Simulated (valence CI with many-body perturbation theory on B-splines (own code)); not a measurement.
**Fl⁸¹⁺: electric-dipole lines**

Level of theory: valence CI with perturbative core correlation (CI+MBPT): five valence electrons over a frozen Dirac-Fock core [Ar] 3d10, a basis of 9 s, 9 p, 8 d, 6 f, 3 g, 1 h functions for each j, with the one-electron correlation potential Σ1, the two-electron term Σ2, the three-electron term Σ3, Breit, model QED; selected CI, second order for the rest (own B-spline code, finite nucleus).

No measured spectrum was set against this ion. As an estimate, large intervals hold to a few tenths of a per cent, small ones and those within an open d or f shell to about a per cent. Among the levels kept, up to 620 cm⁻¹ of a level comes from second order outside the variational space, and about a tenth of that is noise between levels of different J, which matters for small intervals. The start configuration was taken from a lighter ion of the sequence.

Lines 1 to 50 of 248 in falling wavelength, among levels below 141.85 Ry, chosen from the strongest by gf and those to the six lowest levels. Wavelengths and rates use the calculated energies. Electric multipoles are in the length gauge, E1 and E2 with the static RPA response of the core. Weak lines are less certain than strong ones. Lines between different terms over intervals too small for the method are left out, as are lines whose strength nearly cancels. The highest levels of a list are the least certain.

Levels are named by their leading jj configuration (3d3/2^4 stands for four electrons in 3d with j = 3/2), which in mixed levels can hold well under half, so a name can repeat and another be missing. Letters in brackets count levels of one name in rising energy.

```tsv
λ vac (Å)	Upper	Lower	A (s⁻¹)	log gf	Branch %
70.54	(4s 4p1/2^2 4p3/2 4d3/2) J=5/2 [a]	(4s^2 4p1/2 4p3/2 4d3/2) J=3/2 [b]	1.11e+10	-1.30	3.7
68.49	(4s 4p1/2^2 4d3/2^2) J=5/2	(4s^2 4p1/2 4d3/2^2) J=3/2	2.78e+10	-0.93	8.0
65.07	(4s 4p1/2^2 4p3/2 4d3/2) J=7/2	(4s^2 4p1/2 4p3/2 4d3/2) J=5/2 [b]	2.95e+10	-0.82	10.7
61.62	(4s 4p1/2^2 4p3/2 4d3/2) J=3/2 [b]	(4s^2 4p1/2 4p3/2 4d3/2) J=1/2 [b]	1.15e+10	-1.58	0.1
61.19	(4s 4p1/2^2 4p3/2 4d3/2) J=3/2 [b]	(4s^2 4p1/2 4p3/2 4d3/2) J=3/2 [b]	2.57e+10	-1.24	0.1
61.12	(4s 4p1/2^2 4d3/2^2) J=1/2	(4s^2 4p1/2 4d3/2^2) J=1/2	8.22e+10	-1.04	23.6
60.67	(4s 4p1/2^2 4p3/2 4d5/2) J=9/2	(4s^2 4p1/2 4p3/2 4d5/2) J=9/2	3.17e+10	-0.76	35.9
60.61	(4s 4p1/2^2 4p3/2 4d5/2) J=7/2 [a]	(4s^2 4p1/2 4p3/2 4d5/2) J=7/2 [b]	1.88e+10	-1.08	0.4
59.66	(4s 4p1/2^2 4p3/2 4d3/2) J=5/2 [a]	(4s^2 4p1/2 4p3/2 4d3/2) J=7/2	9.33e+09	-1.52	3.1
59.49	(4s 4p1/2^2 4p3/2 4d5/2) J=7/2 [a]	(4s^2 4p1/2 4p3/2 4d5/2) J=5/2 [b]	2.60e+10	-0.96	0.6
59.19	(4s 4p1/2^2 4p3/2^2) J=5/2	(4s^2 4p1/2 4p3/2^2) J=5/2	3.60e+10	-0.95	0.5
58.97	(4s 4p1/2^2 4p3/2 4d3/2) J=1/2 [b]	(4s^2 4p1/2 4p3/2 4d3/2) J=1/2 [b]	3.46e+10	-1.44	0.1
58.09	(4s 4p1/2^2 4d3/2^2) J=3/2	(4s^2 4p1/2 4d3/2^2) J=5/2	7.31e+10	-0.83	25.6
57.88	(4s 4p1/2^2 4p3/2 4d3/2) J=5/2 [b]	(4s^2 4p1/2 4p3/2 4d3/2) J=5/2 [b]	2.66e+10	-1.10	0.1
57.77	(4s 4p1/2^2 4p3/2 4d5/2) J=9/2	(4s^2 4p1/2 4p3/2 4d5/2) J=7/2 [a]	5.59e+10	-0.55	63.4
57.51	(4s 4p1/2^2 4p3/2 4d5/2) J=5/2 [a]	(4s^2 4p1/2 4p3/2 4d5/2) J=5/2 [a]	4.42e+10	-0.88	0.7
57.50	(4s 4p1/2^2 4p3/2 4d3/2) J=5/2 [a]	(4s^2 4p1/2 4p3/2 4d3/2) J=3/2 [a]	1.43e+10	-1.37	4.8
57.49	(4s 4p1/2^2 4p3/2 4d5/2) J=7/2 [b]	(4s^2 4p1/2 4p3/2 4d5/2) J=7/2 [b]	1.69e+10	-1.18	0.1
57.28	(4s 4p1/2^2 4p3/2 4d3/2) J=3/2 [a]	(4s^2 4p1/2 4p3/2 4d3/2) J=3/2 [a]	3.40e+10	-1.17	2.3
57.08	(4s 4p1/2^2 4p3/2 4d3/2) J=1/2 [a]	(4s^2 4p1/2 4p3/2 4d3/2) J=1/2 [a]	5.27e+10	-1.29	28.7
56.95	(4s 4p1/2^2 4p3/2 4d3/2) J=5/2 [a]	(4s^2 4p1/2 4p3/2 4d3/2) J=5/2 [a]	4.49e+10	-0.88	14.9
56.83	(4s 4p1/2^2 4p3/2 4d3/2) J=7/2	(4s^2 4p1/2 4p3/2 4d3/2) J=7/2	4.70e+10	-0.74	17.1
56.79	(4s 4p1/2^2 4p3/2^2) J=5/2	(4s^2 4p1/2 4p3/2^2) J=3/2	5.14e+10	-0.83	0.8
56.73	(4s 4p1/2^2 4p3/2 4d3/2) J=3/2 [a]	(4s^2 4p1/2 4p3/2 4d3/2) J=5/2 [a]	3.81e+10	-1.13	2.6
56.58	(4s 4p1/2^2 4p3/2 4d5/2) J=5/2 [a]	(4s^2 4p1/2 4p3/2 4d5/2) J=3/2 [a]	5.59e+10	-0.79	0.9
56.48	(4s 4p1/2^2 4p3/2 4d5/2) J=7/2 [b]	(4s^2 4p1/2 4p3/2 4d5/2) J=5/2 [b]	2.76e+10	-0.98	0.1
55.87	(4s 4p1/2^2 4p3/2 4d5/2) J=1/2	(4s^2 4p1/2 4p3/2 4d5/2) J=3/2 [b]	9.61e+10	-1.05	3.2
55.43	(4s 4p1/2^2 4p3/2 4d5/2) J=3/2 [b]	(4s^2 4p1/2 4p3/2 4d5/2) J=1/2	4.80e+10	-1.05	0.2
55.41	(4s 4p1/2^2 4d3/2^2) J=5/2	(4s^2 4p1/2 4d3/2^2) J=5/2	6.56e+10	-0.74	18.9
55.19	(4s 4p1/2^2 4p3/2^2) J=1/2	(4s^2 4p1/2 4p3/2^2) J=1/2	1.15e+11	-0.98	0.7
55.02	(4s 4p1/2^2 4p3/2 4d5/2) J=3/2 [b]	(4s^2 4p1/2 4p3/2 4d5/2) J=3/2 [b]	6.54e+10	-0.93	0.3
54.61	(4s 4p1/2^2 4p3/2 4d5/2) J=3/2 [a]	(4s^2 4p1/2 4p3/2 4d5/2) J=5/2 [a]	8.62e+10	-0.81	1.6
54.37	(4s 4p1/2^2 4p3/2 4d3/2) J=7/2	(4s^2 4p1/2 4p3/2 4d3/2) J=5/2 [a]	1.01e+10	-1.45	3.7
53.78	(4s 4p1/2^2 4p3/2 4d5/2) J=3/2 [a]	(4s^2 4p1/2 4p3/2 4d5/2) J=3/2 [a]	2.33e+10	-1.39	0.4
53.75	(4s 4p1/2^2 4p3/2 4d5/2) J=7/2 [a]	(4s^2 4p1/2 4p3/2 4d5/2) J=9/2	4.14e+10	-0.84	1.0
52.83	(4s 4p1/2^2 4p3/2 4d5/2) J=5/2 [b]	(4s^2 4p1/2 4p3/2 4d5/2) J=7/2 [b]	1.14e+11	-0.54	0.5
51.97	(4s 4p1/2^2 4p3/2 4d5/2) J=5/2 [b]	(4s^2 4p1/2 4p3/2 4d5/2) J=5/2 [b]	4.04e+10	-1.01	0.2
51.91	(4s 4p1/2^2 4p3/2^2) J=3/2	(4s^2 4p1/2 4p3/2^2) J=5/2	1.29e+11	-0.68	0.4
51.45	(4s 4p1/2^2 4p3/2 4d5/2) J=7/2 [a]	(4s^2 4p1/2 4p3/2 4d5/2) J=7/2 [a]	1.94e+10	-1.21	0.5
51.28	(4s 4p1/2^2 4p3/2 4d5/2) J=7/2 [b]	(4s^2 4p1/2 4p3/2 4d5/2) J=9/2	7.82e+10	-0.61	0.3
51.27	(4s 4p1/2^2 4p3/2 4d3/2) J=5/2 [b]	(4s^2 4p1/2 4p3/2 4d3/2) J=7/2	1.21e+11	-0.54	0.4
51.16	(4s 4p1/2^2 4p3/2 4d3/2) J=3/2 [b]	(4s^2 4p1/2 4p3/2 4d3/2) J=1/2 [a]	2.19e+10	-1.46	0.1
50.70	(4s 4p1/2^2 4p3/2 4d3/2) J=3/2 [b]	(4s^2 4p1/2 4p3/2 4d3/2) J=5/2 [a]	6.74e+10	-0.98	0.4
50.34	(4s 4p1/2^2 4p3/2^2) J=1/2	(4s^2 4p1/2 4p3/2^2) J=3/2	8.04e+08	-3.21	0.0
50.06	(4s 4p1/2^2 4p3/2^2) J=3/2	(4s^2 4p1/2 4p3/2^2) J=3/2	4.36e+10	-1.18	0.1
49.68	(4s 4p1/2^2 4p3/2 4d5/2) J=3/2 [b]	(4s^2 4p1/2 4p3/2 4d5/2) J=5/2 [a]	2.40e+10	-1.45	0.1
49.30	(4s 4p1/2^2 4p3/2 4d3/2) J=1/2 [b]	(4s^2 4p1/2 4p3/2 4d3/2) J=3/2 [a]	9.78e+10	-1.15	0.4
49.19	(4s 4p1/2^2 4p3/2 4d5/2) J=7/2 [b]	(4s^2 4p1/2 4p3/2 4d5/2) J=7/2 [a]	3.72e+10	-0.97	0.2
45.26	(4s 4p1/2^2 4d3/2^2) J=3/2	(4s 4p1/2^2 4p3/2 4d3/2) J=1/2 [b]	2.48e+10	-1.52	8.7
45.21	(4s 4p1/2^2 4p3/2 4d3/2) J=5/2 [a]	(4s 4p1/2^2 4p3/2^2) J=3/2	2.37e+10	-1.36	7.9
```

(1) How does gf follow from A for the line at 56.79 Å?

Answers

(1) gf = 1.4992 × (2J+1)_upper × A / σ², with σ = 1760722 cm⁻¹ and 2J+1 = 6: gf = 0.149.

Time and hardware: the calculation behind this took 4 min on one thread of Arm Neoverse V1. The host was shared, so the time is rough.
